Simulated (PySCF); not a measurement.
This PySCF input asks for the NMR shieldings of SMILES C[Si]([SiH3])([SiH3])[SiH2]CCl, C$_{2}$H$_{13}$ClSi$_{4}$; the geometry comes from GFN2-xTB.

```python
import basis_set_exchange as bse
import numpy as np
from pyscf import gto, dft
from pyscf.prop import nmr

atoms = """
C    -0.967015   -1.574634   -1.571816
Si   -0.397724   -0.156765   -0.405015
Si   -1.973974   -0.044350    1.330754
Si   -0.303558    1.801317   -1.696349
Si    1.714391   -0.819074    0.367611
C     2.069322    0.252580    1.916834
Cl    1.692753    1.958834    1.542893
H    -0.274784   -1.715419   -2.397099
H    -1.043853   -2.522707   -1.047237
H    -1.942348   -1.359625   -1.998900
H    -2.071479   -1.292045    2.097591
H    -1.637060    1.005246    2.293160
H    -3.329457    0.244937    0.853024
H    -1.379251    1.854801   -2.693355
H    -0.444030    2.997675   -0.867304
H     0.950750    1.930969   -2.443516
H     2.843423   -0.564244   -0.538766
H     1.929405   -2.195264    0.847238
H     1.449878   -0.019165    2.767884
H     3.109464    0.227610    2.229033
"""
names = dict.fromkeys(["C", "Si", "Cl", "H"], "pcSseg-1")
basis = {el: gto.basis.parse(bse.get_basis(n, elements=[el], fmt="nwchem")) for el, n in names.items()}
mol = gto.M(atom=atoms, basis=basis, charge=0, verbose=0)
mf = dft.RKS(mol, xc="PBE0")
mf.grids.level = 2
mf.grids.alignment = dft.numint.BLKSIZE   # the property module wants whole blocks of grid points
mf.conv_tol = 1e-9
mf.kernel()

calc = nmr.RKS(mf)   # GIAO
C = mf.mo_coeff
Co = C[:, mf.mo_occ > 0]
resp = mf.gen_response(singlet=True, hermi=2)
def vind(x):   # induced exchange potential for any number of trial vectors
    d = np.einsum("pi,xij,qj->xpq", C, 2 * x.reshape(-1, C.shape[1], Co.shape[1]), Co, optimize=True)
    return np.einsum("xpq,pi,qj->xij", resp(d - d.transpose(0, 2, 1)), C, Co, optimize=True).ravel()
mo1, _ = nmr.rhf.solve_mo1(calc, with_cphf=vind)
sigma = calc.kernel(mo1)
for i, s in enumerate(sigma):   # ppm
    w = np.linalg.eigvalsh((s + s.T) / 2)
    print("%2d %-2s iso %8.1f  s11 %8.1f  s22 %8.1f  s33 %8.1f" % (i, mol.atom_pure_symbol(i), w.mean(), *w))
```

Question: Give the expected output.

Answer: 
```
 0 C  iso    193.6  s11    191.6  s22    192.6  s33    196.5
 1 Si iso    445.1  s11    417.8  s22    433.6  s33    483.8
 2 Si iso    457.7  s11    441.8  s22    446.4  s33    484.8
 3 Si iso    449.3  s11    421.3  s22    446.5  s33    480.1
 4 Si iso    403.2  s11    352.0  s22    401.0  s33    456.6
 5 C  iso    155.2  s11    129.5  s22    142.6  s33    193.4
 6 Cl iso    889.9  s11    779.2  s22    835.1  s33   1055.3
 7 H  iso     31.5  s11     26.2  s22     29.0  s33     39.2
 8 H  iso     31.4  s11     26.1  s22     29.0  s33     39.2
 9 H  iso     31.4  s11     26.3  s22     28.7  s33     39.3
10 H  iso     28.1  s11     24.6  s22     25.7  s33     33.9
11 H  iso     28.0  s11     23.6  s22     27.4  s33     33.0
12 H  iso     28.1  s11     24.4  s22     25.7  s33     34.1
13 H  iso     28.1  s11     24.3  s22     25.8  s33     34.3
14 H  iso     28.1  s11     24.3  s22     27.1  s33     32.8
15 H  iso     28.0  s11     24.3  s22     26.2  s33     33.4
16 H  iso     27.4  s11     24.1  s22     25.5  s33     32.7
17 H  iso     27.4  s11     23.5  s22     25.3  s33     33.4
18 H  iso     28.8  s11     24.8  s22     26.5  s33     35.2
19 H  iso     28.5  s11     22.2  s22     26.9  s33     36.3
```

These numbers come from an equivalent density-fitted implementation of the same equations, which agrees with the script to about 0.01 ppm for H and up to a few tenths of a ppm for heavy atoms, so last digits may differ.

Question: Turn these shieldings into chemical shifts. Referencing at the same level of theory: 13C (186.93 ppm), 29Si (349.16 ppm), 1H (31.72 ppm) vs TMS; HCl for 35Cl (949.78 ppm).

Answer: Averaging equivalent atoms: C 5: 31.7; C 0: -6.6; Si 4: -54.1; Si 1: -95.9; Si 2/3: -104.3; Cl 6: 60; H 16/17: 4.30; H 10/11/12/13/14/15: 3.65; H 18/19: 3.06; H 7/8/9: 0.28 ppm. 

Size and cost of the density-fitted run: 219 basis functions, 66 s wall time on 1 thread of an Arm Neoverse V1, shared host; peak memory 0.99 GiB.
